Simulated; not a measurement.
Values are calculated unless marked as measured or tabulated.
Species: Ra+. Configuration: [Rn] 6d1 (not the ground configuration). Code: a radial shooting solver on a logarithmic mesh with Libxc functionals. Model: scalar-relativistic Kohn-Sham, PBE, spin-polarised, spherical densities, finite nucleus; open shells are filled with parallel spins first (spin-orbit coupling, left out, can overturn this in heavy ions); Fermi nuclear charge, rms radius 5.7211 fm.

Unscreened Slater integrals over Kohn-Sham orbitals (eV). They are taken over the spin-up orbitals.

integral,value
"F0(6d,6d)",6.7433
"F2(6d,6d)",3.4966
"F4(6d,6d)",2.2914
"F0(6d,6p)",8.1769
"F2(6d,6p)",3.5292
"G1(6d,6p)",3.5569
"G3(6d,6p)",2.2156
"F0(6d,6s)",8.4737
"G2(6d,6s)",1.5579
"F0(6d,5d)",8.8398
"F2(6d,5d)",1.5719
"F4(6d,5d)",0.61468
"G0(6d,5d)",0.26734
"G2(6d,5d)",0.34335
"G4(6d,5d)",0.28934
"F0(6p,6p)",11.671
"F2(6p,6p)",6.3618
"F0(6p,6s)",12.823
"G1(6p,6s)",7.9611
"F0(6p,5d)",14.323
"F2(6p,5d)",4.6437
"G1(6p,5d)",1.4682
"G3(6p,5d)",1.3555
"F0(6s,6s)",14.570
"F0(6s,5d)",17.207
"G2(6s,5d)",3.1197
"F0(5d,5d)",24.597
"F2(5d,5d)",13.030
"F4(5d,5d)",8.8313

Derived for the open shells (J is the average intra-shell exchange parameter used in DFT+U). 6d: Racah B = F2/49 - 5 F4/441 = 0.04538 eV, C = 35 F4/441 = 0.1819 eV, C/B = 4.01, F4/F2 = 0.655, J = (F2 + F4)/14 = 0.4134 eV.

Timing: the calculation behind this took 0.23 s (wall time) on one thread (processor not recorded).
